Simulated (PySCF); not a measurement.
Finite-field polarisability of Fr (francium, neutral)

[Rn] 7s1, 2S determinant. All numbers are calculated (PySCF 2.14, the spin-free X2C one-electron Hamiltonian (Gaussian nucleus), in ANO-RCC-VTZP (9s8p5d3f2g, 97 functions)). Frozen: [Xe] 4f14 5d10. Energy changes in a uniform field (μhartree):

```tsv
axis	F (au)	HF	MP2	CCSD	CCSD(T)
x	0.00062	-100.603	-68.153	-78.245	-75.882
x	0.00124	-401.238	-272.950	-312.522	-303.172
```

Task: Derive α along x at CCSD(T) from the two fields.

Result: With ΔE = −αF²/2 − γF⁴/24, α = −(16 ΔE(F) − ΔE(2F))/(6F²) = 395.0 bohr³.

Task: And the mean polarisability at each level?

Result: HF 523.9, MP2 354.5, CCSD 407.3, CCSD(T) 395.0 bohr³. Reference: 317.8 ± 2.4 bohr³ (recommended; Schwerdtfeger and Nagle, table of static dipole polarizabilities (2023 update)).

CCSD(T) lies more than 5 % above the reference; correlation of the frozen inner shells, absent here, would lower it, and spin-orbit coupling is absent too.

The basis has no added diffuse functions, which lowers α.
